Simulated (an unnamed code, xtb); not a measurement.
One start relaxed at several levels (xtb for GFN2-xTB, else the unnamed code in def2-TZVP with def2 ECPs; the unnamed code runs unrestricted): W(O)2(OH), start shape: pyramidal, angles summing to 284°.

```xyz
5

W      0.2827     0.1911     0.9119
O      1.2252    -1.1404     0.4519
O     -1.1394    -0.7117     1.1040
O     -0.0930     0.6898    -0.7782
H     -0.2756     0.9713    -1.6897
```
Charge 0, spin multiplicity 2.

The start has about Cs symmetry, which a relaxation tends to keep; saddle points are then followed down their imaginary modes, and whether a run stops on one can hang on numerical noise. Bonds are judged by distance (1.2 times the sum of covalent radii, 1.32 for bridging hydrogen, 1.5 where pieces are held stiffly; atoms across a flat four-ring of two O, N, S or halogen bridges, and doubly bridged s-block atoms, are not joined).

The multiplicity alone is fixed; the levels may sit in different spatial states.

```csv
level,first stationary point,lowering from it (kcal/mol),final structure,point group,O–W bonds (Å),O–H bonds (Å),lowest mode (cm⁻¹),"rough cost (core-s, shared machine)"
GFN2-xTB,minimum,0.0,"same bonds, trigonal planar",C2v,1.695 to 1.802,0.968,84,-
PBE,minimum,0.0,"same bonds, pyramidal, angles summing to 347°",C1,1.724 to 1.899,0.971,132,200
PBE0,"first-order saddle, 254i cm⁻¹",0.7,[?],C1,[?],[?],[?],500
```

Task: Estimate the withheld PBE0 entries.

Result: 
- PBE0, final structure: same bonds, pyramidal, angles summing to 350°
- PBE0, O–W bonds (Å): 1.705 to 1.881
- PBE0, O–H bonds (Å): 0.959
- PBE0, lowest mode (cm⁻¹): 118

Spin–orbit coupling is left out, which matters for heavy atoms. The multiplicity was held at 2; other spin states were not compared, and one may lie lower.
GFN2-xTB: This xTB method has no spin polarisation; the multiplicity only sets the occupations.
PBE, PBE0: At the end point <S²> = 0.76.
